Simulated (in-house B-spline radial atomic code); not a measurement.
Orbital energies and mean radii along the 3-electron series, configuration [He] 2s1. The effective charge is n√(-2ε), a non-relativistic measure. Computed with a radial B-spline atomic code at the basis-set limit: Dirac-Hartree-Fock, average of the configuration, finite nuclei.

For ions that NIST doesn't list, the configuration is carried over from the isoelectronic series.

```
   ion    Z  energy of 2s1/2 (Eh)  mean radius of 2s1/2 (bohr)  energy of 1s1/2 (Eh)  mean radius of 1s1/2 (bohr)  effective charge of 2s1/2
 Md98+  101              -1530.83                     0.046874              -5959.19                     0.011756                     110.66
 No99+  102              -1570.67                     0.046104              -6106.26                     0.011565                      112.1
Lr100+  103              -1611.41                     0.045346               -6256.2                     0.011378                     113.54
Rf101+  104              -1653.15                     0.044596              -6409.47                     0.011192                        115
Db102+  105                     ?                            ?                     ?                            ?                          ?
Sg103+  106                     ?                            ?                     ?                            ?                          ?
Bh104+  107              -1784.51                     0.042402              -6889.25                     0.010646                     119.48
Hs105+  108               -1830.5                     0.041687               -7056.3                     0.010468                     121.01
Mt106+  109              -1877.54                     0.040982              -7226.55                     0.010292                     122.56
Ds107+  110              -1925.81                     0.040285              -7400.76                     0.010119                     124.12
Rg108+  111              -1975.39                     0.039593              -7579.21                    0.0099457                     125.71
Cn109+  112              -2026.23                      0.03891              -7761.56                    0.0097748                     127.32
Fl111+  114              -2132.03                     0.037564              -8139.18                    0.0094374                      130.6
Mc112+  115                     ?                            ?                     ?                            ?                          ?
Lv113+  116              -2243.74                     0.036242              -8535.23                    0.0091053                     133.98
Ts114+  117              -2301.97                      0.03559              -8740.61                     0.008941                      135.7
Og115+  118              -2361.88                     0.034943              -8951.14                     0.008778                     137.46
```

**Question.** Fill in the row of Db102+.

**Answer.** energy of 2s1/2 (Eh): -1695.89; mean radius of 2s1/2 (bohr): 0.043856; energy of 1s1/2 (Eh): -6566; mean radius of 1s1/2 (bohr): 0.011008; effective charge of 2s1/2: 116.48.

**Question.** Fill in the row of Sg103+.

**Answer.** energy of 2s1/2 (Eh): -1739.66; mean radius of 2s1/2 (bohr): 0.043124; energy of 1s1/2 (Eh): -6725.9; mean radius of 1s1/2 (bohr): 0.010826; effective charge of 2s1/2: 117.97.

**Question.** Fill in the row of Mc112+.

**Answer.** energy of 2s1/2 (Eh): -2187.15; mean radius of 2s1/2 (bohr): 0.036899; energy of 1s1/2 (Eh): -8334.97; mean radius of 1s1/2 (bohr): 0.0092705; effective charge of 2s1/2: 132.28.

**Question.** How does the screening of 2s1/2 change?

**Answer.** Z less the effective charge goes from -9.66 at Z = 101 to -19.46 at Z = 118.

Timing: 17 timed runs behind this needed 0.12 to 0.35 s of wall time each (median 0.21 s), on one thread (processor not recorded).
